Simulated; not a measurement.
Results of a calculation; reference values are marked as such.
Exchange energies: the exact (Fock) value of the Kohn-Sham orbitals and density-functional approximations, in hartree. Species: Cn [Rn] 5f14 6d10 7s2; Gd63+ 1s1; Cn [Rn] 5f14 6d10 7s2; Cs+ [Xe]; Zr4+ [Kr]. Level of theory: non-relativistic Kohn-Sham, LDA (Slater exchange, Perdew-Wang correlation), spin-polarised, spherical densities, point nucleus (a radial shooting solver on a logarithmic mesh with Libxc functionals). Every spin shell is full or empty, so the densities are truly spherical. Functionals are evaluated on that one density, not self-consistently.

functional        Cn     Gd63+        Cn       Cs+      Zr4+
exact       -595.151  -19.9826  -595.151  -183.871  -109.368
LDA          -575.65   -17.140   -575.65   -175.26   -103.49
PBE          -593.08   -19.564   -593.08   -183.08   -108.87
revPBE       -593.45   -19.857   -593.45   -183.31   -109.07
PW86         -592.07   -19.911   -592.07   -183.42   -109.29
OPTX         -608.56   -19.861   -608.56   -186.28   -110.41
SOGGA        -585.68   -18.672   -585.68   -179.80   -106.64
B86b         -594.84   -19.754   -594.84   -183.83   -109.38
G96          -597.87   -19.901   -597.87   -184.52   -109.72
EV93         -591.50   -20.721   -591.50   -183.17   -109.22
revTPSS      -589.83   -19.983   -589.83   -182.14   -108.42
MS2          -590.96   -19.983   -590.96   -182.73   -108.83

Run times: 5 timed runs behind this needed 0.08 to 0.52 s of wall time each (median 0.31 s), on one thread (processor not recorded).
